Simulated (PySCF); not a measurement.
## TDDFT excited states: C5H8O2

Compound: C5H8O2.
Structure used (GFN2-xTB), in Å, numbered top down from 1:
```
atom  x, y, z in Å
C1     2.7704    0.0492    0.0618
O2     1.4964   -0.5149    0.3383
C3     0.4356    0.1881   -0.0944
O4     0.5282    1.2349   -0.6833
C5    -0.8302   -0.4985    0.2527
C6    -1.9837   -0.3668   -0.7119
C7    -2.0253    0.3633    0.5808
H8     2.8610    1.0311    0.5312
H9     3.5034   -0.6397    0.4732
H10    2.9093    0.1612   -1.0156
H11   -0.6927   -1.4300    0.7834
H12   -2.6180   -1.2283   -0.8507
H13   -1.8004    0.2076   -1.6070
H14   -2.6889    0.0199    1.3591
H15   -1.8697    1.4309    0.5604
```

Computed with TDDFT wB97X-D/def2-SVPD, vertical, gas phase, core orbitals frozen in the response in PySCF 2.14.0, density-fitted response routines.

Q: List the vertical singlet excitations with oscillator strengths and describe the spectrum.

A: 

```
state  E (eV)  λ (nm)  ν̃ (cm⁻¹)       f  symmetry  main configurations (H = HOMO, L = LUMO)
   S1    6.08   203.9      49040  0.0004         –                                 H→L (95%)
   S2    8.02   154.5      64720   0.315        A′                               H-1→L (92%)
   S3    8.16   151.9      65830   0.031        A′                  H-2→L (56%), H→L+1 (25%)
   S4    8.26   150.1      66600  0.0077        A″                               H-3→L (95%)
   S5    8.37   148.1      67540   0.146        A′                  H→L+1 (54%), H-2→L (32%)
   S6    8.77   141.4      70740   0.018        A″                             H-2→L+1 (82%)
   S7    8.86   139.9      71480  0.0023        A″              H-1→L+1 (45%), H-1→L+2 (40%)
   S8    8.93   138.8      72040  0.0013         –                               H-4→L (85%)
```

Triplets (Tamm–Dancoff): T1 5.64 eV, H→L (95%); T2 6.26 eV, H-2→L (62%), H-1→L (26%); T3 7.15 eV, H-1→L (68%), H-2→L (28%).

The lowest singlet comes at 204 nm (587 kJ/mol) in the ultraviolet; it is dark (f under 0.0005); its leading configuration is HOMO→LUMO (95%). The most intense listed level is S2 at 8.02 eV (155 nm, f = 0.315), 1.94 eV above S1. Löwdin shares by element: HOMO oxygen 76%, carbon 18% or more; LUMO carbon 41% or more, oxygen 39% (atoms not listed hold the other 20%). Orbital energies (eV): HOMO-3 -10.93, HOMO-2 -10.72, HOMO-1 -10.57, HOMO -10.03, LUMO 2.06, LUMO+1 2.38, LUMO+2 2.82. Of the 8 states listed, 4 reach f = 0.01 and 1 stays under 0.0005. The listed states span 2.85 eV, and the widest gap between neighbours is 1.94 eV (S1 to S2). No computed singlet lies in the visible range (380 to 750 nm); the lowest, at 204 nm, stands 2.82 eV above its violet end (3.26 eV). Symmetry labels in Cs follow from the direction of the transition dipole and are given only for states with f of 0.002 or more. The window holds the lowest 8 singlets.

Time: 32 s. Hardware: Arm Neoverse V2, one thread, on a shared host.

One conformer stands for the species.
